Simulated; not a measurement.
Input (B3LYP-D3(BJ)/def2-TZVP):

Input:
```yaml
crystal:
  periodic: [false, false, false]
  atoms:
    - {symbol: Si, position_ang: [0.01333979, 0.24002466, -0.00621756]}
    - {symbol: Cl, position_ang: [2.29122006, 0.30464745, 0.06526649]}
    - {symbol: Cl, position_ang: [-2.25576778, 0.45622398, -0.08869360]}
    - {symbol: H, position_ang: [-0.05184643, -0.43741029, 1.28223814]}
    - {symbol: H, position_ang: [0.02839689, -0.53892766, -1.23744681]}
basis:
  gaussian:
    orbitals: def2-TZVP
hamiltonian:
  xc: b3lyp
  dispersion: d3bj
total_charge: -1
magnetization: {spin_polarized: true, initial_magnetization: 1}
relax: {f_tol: 0.002, max_steps: 150}
```

Output:

```
Functional definition: B3LYP
integrals: 0.05 GiB planned
875 factors; their error is unknown
mean field: 0.60 GiB planned
mean field evaluation 1: about -32960.2725 eV, gradient 8.2e0 eV
mean field evaluation 2: about -32960.5737 eV, gradient 5.7e0 eV
mean field evaluation 4: about -32960.7392 eV, gradient 3.8e-1 eV
mean field evaluation 8: about -32960.8236 eV, gradient 8.3e-2 eV
mean field evaluation 16: about -32960.8236 eV, gradient 1.9e-5 eV
mean field -32960.82363780 eV, -1211.2879270404 hartree, gradient 1.9e-5 eV, S^2 0.752161; 0 other end points of the search recorded, 0 dependent functions left out
the calculation of the forces begins
reference -32960.82385949 eV, -1211.2879351872 hartree; 26, 25 occupied and 97, 98 virtual orbitals, 875 factors
relax step   1: F+E_penalty+E_count = -32961.03481197 eV  Δ(F+E_penalty+E_count) = +0.000e0 eV  max|allowed force component| = 6.862e-1 eV/Å  Δτ_max = 0.0000 Å  (27 SCF iters, accepted)
these checks for a lower state are left out or cut short: starts, cluster_reference, orbital_swaps, neighbouring_geometries, increment
integrals: 0.05 GiB planned
875 factors; their error is unknown
mean field: 0.60 GiB planned
mean field -32960.91631835 eV, -1211.2913329878 hartree, gradient 1.6e-5 eV, S^2 0.752307; 0 other end points of the search recorded, 0 dependent functions left out
the calculation of the forces begins
reference -32960.91654432 eV, -1211.2913412922 hartree; 26, 25 occupied and 97, 98 virtual orbitals, 875 factors
relax step   2: F+E_penalty+E_count = -32961.12522686 eV  Δ(F+E_penalty+E_count) = -9.041e-2 eV  max|allowed force component| = 1.619e-1 eV/Å  Δτ_max = 0.1031 Å  (31 SCF iters, accepted)
these checks for a lower state are left out or cut short: starts, cluster_reference, orbital_swaps, neighbouring_geometries, increment
integrals: 0.05 GiB planned
875 factors; their error is unknown
mean field: 0.60 GiB planned
mean field -32960.90747611 eV, -1211.2910080414 hartree, gradient 7.8e-6 eV, S^2 0.752408; 0 other end points of the search recorded, 0 dependent functions left out
the calculation of the forces begins
reference -32960.90770823 eV, -1211.2910165716 hartree; 26, 25 occupied and 97, 98 virtual orbitals, 875 factors
relax step   3: F+E_penalty+E_count = -32961.11497343 eV  Δ(F+E_penalty+E_count) = +1.025e-2 eV  max|allowed force component| = 6.169e-1 eV/Å  Δτ_max = 0.1570 Å  (30 SCF iters, rejected (line search))
these checks for a lower state are left out or cut short: starts, cluster_reference, orbital_swaps, neighbouring_geometries, increment
integrals: 0.05 GiB planned
875 factors; their error is unknown
mean field: 0.60 GiB planned
mean field evaluation 32: about -32960.8518 eV, gradient 3.6e-2 eV
mean field -32960.93471324 eV, -1211.2920089875 hartree, gradient 2.2e-5 eV, S^2 0.752425; 0 other end points of the search recorded, 0 dependent functions left out
the calculation of the forces begins
reference -32960.93494328 eV, -1211.2920174414 hartree; 26, 25 occupied and 97, 98 virtual orbitals, 875 factors
relax step   4: F+E_penalty+E_count = -32961.14222979 eV  Δ(F+E_penalty+E_count) = -1.700e-2 eV  max|allowed force component| = 6.808e-2 eV/Å  Δτ_max = 0.0765 Å  (30 SCF iters, accepted)
these checks for a lower state are left out or cut short: starts, cluster_reference, orbital_swaps, neighbouring_geometries, increment
integrals: 0.05 GiB planned
875 factors; their error is unknown
mean field: 0.60 GiB planned
mean field -32960.93507493 eV, -1211.2920222795 hartree, gradient 6.4e-5 eV, S^2 0.752418; 0 other end points of the search recorded, 0 dependent functions left out
the calculation of the forces begins
reference -32960.93530552 eV, -1211.2920307535 hartree; 26, 25 occupied and 97, 98 virtual orbitals, 875 factors
relax step   5: F+E_penalty+E_count = -32961.14242685 eV  Δ(F+E_penalty+E_count) = -1.971e-4 eV  max|allowed force component| = 3.980e-2 eV/Å  Δτ_max = 0.0163 Å  (28 SCF iters, accepted)
these checks for a lower state are left out or cut short: starts, cluster_reference, orbital_swaps, neighbouring_geometries, increment
integrals: 0.05 GiB planned
875 factors; their error is unknown
mean field: 0.60 GiB planned
mean field -32960.93539360 eV, -1211.2920339904 hartree, gradient 1.6e-5 eV, S^2 0.752420; 0 other end points of the search recorded, 0 dependent functions left out
the calculation of the forces begins
reference -32960.93562410 eV, -1211.2920424611 hartree; 26, 25 occupied and 97, 98 virtual orbitals, 875 factors
relax step   6: F+E_penalty+E_count = -32961.14279371 eV  Δ(F+E_penalty+E_count) = -3.669e-4 eV  max|allowed force component| = 9.123e-3 eV/Å  Δτ_max = 0.0125 Å  (26 SCF iters, accepted)
these checks for a lower state are left out or cut short: starts, cluster_reference, orbital_swaps, neighbouring_geometries, increment
integrals: 0.05 GiB planned
875 factors; their error is unknown
mean field: 0.60 GiB planned
mean field -32960.93540599 eV, -1211.2920344458 hartree, gradient 5.2e-5 eV, S^2 0.752421; 0 other end points of the search recorded, 0 dependent functions left out
the calculation of the forces begins
reference -32960.93563645 eV, -1211.2920429151 hartree; 26, 25 occupied and 97, 98 virtual orbitals, 875 factors
relax step   7: F+E_penalty+E_count = -32961.14282153 eV  Δ(F+E_penalty+E_count) = -2.782e-5 eV  max|allowed force component| = 2.936e-4 eV/Å  Δτ_max = 0.0025 Å  (23 SCF iters, accepted)
integrals: 0.05 GiB planned
875 factors; their error is unknown
mean field: 0.60 GiB planned
mean field evaluation 64: about -32960.9354 eV, gradient 2.2e-3 eV
mean field -32960.93540599 eV, -1211.2920344458 hartree, gradient 5.2e-5 eV, S^2 0.752421; 1 other end points of the search recorded, 0 dependent functions left out
the calculation of the forces begins
reference -32960.93563645 eV, -1211.2920429151 hartree; 26, 25 occupied and 97, 98 virtual orbitals, 875 factors
Total energy: -32961.14305199 eV, -1211.2996652956 hartree
Atom 0 at     0.012531     0.220560    -0.005417 Å, force    -0.000055     0.000294    -0.000018 eV/Å
Atom 1 at     2.326678     0.482199     0.058946 Å, force     0.000003    -0.000028    -0.000051 eV/Å
Atom 2 at    -2.278263     0.635460    -0.096345 Å, force     0.000271    -0.000154     0.000103 eV/Å
Atom 3 at    -0.056688    -0.608339     1.231652 Å, force    -0.000245    -0.000034    -0.000006 eV/Å
Atom 4 at     0.021084    -0.705322    -1.173690 Å, force     0.000026    -0.000078    -0.000029 eV/Å
Dipole moment:    -0.000827    -0.025571     0.001007 e Å
```
